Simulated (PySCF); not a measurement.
CF₂I, charge +1, singlet, at a GFN2-xTB geometry (a state made from the parent by changing its charge) (core potentials on I). Base run: B3LYP/def2-SVP (PySCF).

Here is a job for PySCF.
```python
from pyscf import gto, scf, dft

mol = gto.M(
    atom='''
F    -1.93329424   -1.01662280   -0.00233973
C    -1.22830140    0.02741489   -0.00872075
F    -1.88585171    1.10186364   -0.02477562
I     0.78758721   -0.01757843    0.00559175
''',
    basis='def2-svp',
    ecp={'I': 'def2-svp'},
    charge=1,
    verbose=4,
    symmetry=True,
)

mf = dft.RKS(mol)
mf.xc = 'b3lyp'
mf.kernel()
mf.analyze()
```

The base run was repeated with changes; each row names its change, and settings that it needs were set with it.

```csv
change,ΔE vs base (eV),point group used,SCF cycles
base,0.00,C2v,12
symmetry_subgroup = Cs,0.00,Cs,12
symmetry_subgroup = C2,0.00,C2,12
irrep_nelec = A1:22 A2:6 B1:8 B2:12,35.03,C2v,11
irrep_nelec = A1:20 A2:6 B1:8 B2:14,45.47,C2v,12
irrep_nelec = A1:22 A2:6 B1:6 B2:14,36.41,C2v,11
irrep_nelec = A1:24 A2:4 B1:6 B2:14,12.27,C2v,10
symmetry = off,0.00,C1,12
```
